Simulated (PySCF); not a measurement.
**Md⁹⁵⁺ (mendelevium, charge +95): Hartree-Fock from Schrödinger to Dirac-Coulomb-Breit**

Occupied: 1s1/2, 2s1/2, 2p1/2. Hartree-Fock calculated with PySCF 2.14 in an even-tempered Gaussian basis (18 s from 34 bohr⁻², ratio 2.3; 16 p from 41 bohr⁻², ratio 2.3), Gaussian nucleus throughout. NR is non-relativistic, sf-X2C the spin-free one-electron X2C Hamiltonian, X2C adds the bare one-electron spin-orbit term, X2C-SNSO screens it by Boettger's factors, DC is four-component Dirac-Coulomb, and the Gaunt and Breit terms are added at first order (total energies over the DC spinors, levels after relaxing the spinors in that mean field). QED terms are absent. Levels marked empty are virtual spinors of this ion.

```json
{"Hamiltonian": "X2C", "E (hartree)": "-18025.0063", "E − E(DC) (hartree)": "6.7905", "CPU seconds": "0.23"}
{"Hamiltonian": "X2C-SNSO", "E (hartree)": "-18014.4742", "E − E(DC) (hartree)": "17.3226", "CPU seconds": "0.24"}
{"Hamiltonian": "DC", "E (hartree)": "-18031.7968", "E − E(DC) (hartree)": "0.0000", "CPU seconds": "12"}
{"Hamiltonian": "DC+Gaunt", "E (hartree)": "-18000.7853", "E − E(DC) (hartree)": "31.0115", "CPU seconds": "21"}
{"Hamiltonian": "DC+Breit", "E (hartree)": "-18002.2432", "E − E(DC) (hartree)": "29.5536", "CPU seconds": "63"}
```

| level (eV) | X2C | X2C-SNSO | DC | DC+Gaunt | DC+Breit |
| --- | --- | --- | --- | --- | --- |
| 1s1/2 | -159370.5 | -159379.0 | -159600.7 | -158991.1 | -159010.0 |
| 2s1/2 | -40025.2 | -40027.6 | -40066.1 | -39994.7 | -40001.3 |
| 2p1/2 | -39681.8 | -39540.1 | -39596.3 | -39452.2 | -39464.9 |
| 2p3/2 (empty) | -32501.7 | -32531.5 | -32540.8 | -32484.8 | -32497.8 |
| 3s1/2 (empty) | -16521.1 | -16521.6 | -16531.6 | -16512.1 | -16514.9 |

Weight of the small component: 1s1/2 0.159, 2s1/2 0.0399, 2p1/2 0.0400, 2p3/2 0.0328, 3s1/2 0.0163.

Koopmans' value for the highest occupied level at DC+Breit: 39464.9 eV, against an ionisation energy of 39500 ± 400 eV (theoretical estimate listed by NIST; NIST Atomic Spectra Database, ionization energies); the former lacks relaxation, correlation, QED and recoil.

The whole ladder took 100 s of wall time on 1 thread of Intel(R) Xeon(R) 6975P-C (shared host), launched as `OMP_NUM_THREADS=1 python relrun2.py TASK.json OUT` (a driver that calls PySCF for each Hamiltonian).
